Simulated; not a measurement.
Isolated molecules relaxed with PBE0-D4/def2-TZVP; ΔE leaves out vibrations. CBS: MP2 limit from def2 TZ/QZ plus the TZ coupled-cluster correction, frozen cores. DFT in def2-TZVPP. B3LYP here is the variant with VWN-RPA as its local correlation; programs differ in this. For Se outer-core shells are correlated without core-valence functions, which leaves a few kJ/mol of doubt a bond. Scalar relativity is left out up to krypton. Each species was taken in one conformer, which may not be the lowest.

Reaction (ligand exchange at a B–Se bond): `CCB[SeH]` + CH₃NH₂ → `CCBNC` + H₂Se

| level | ΔE (kJ/mol) | difference from CCSD(T)/CBS |
| --- | --- | --- |
| PBE-D4 | -60.4 | -0.7 |
| B3LYP-D4 | -66.7 | -7.0 |
| ωB97X-V | -65.0 | -5.3 |
| PBE0 | -60.3 | -0.6 |
| MP2/def2-TZVPP | -58.8 | 0.9 |
| CCSD/def2-TZVPP | -62.6 | -2.9 |
| HF/def2-QZVPP | -63.9 | -4.2 |
| SCS-MP2/def2-QZVPP | -59.8 | -0.1 |
| MP2/CBS(def2) | -56.6 | 3.1 |
| CCSD/CBS(def2) | -60.5 | -0.8 |
| CCSD(T)/CBS | -59.7 | 0 |

Largest T1 diagnostic among the species: 0.011.

CCSD(T)/CBS has its own doubt, a few kJ/mol and more with outer-core shells, so smaller differences from it don't rank the levels.

Wall-clock times of runs on species here (3 to 15 atoms): PBE-D4/def2-TZVPP single point (4 runs), 0.8 to 3.1 s each; CCSD(T)/def2-TZVPP single point (4 runs), 1.4 s to 14 min each. They ran on 2 to 4 threads of AMD EPYC 7R13 or Arm Neoverse V1 (where recorded). Some hosts were shared, so the times are rough. The program was a development build.
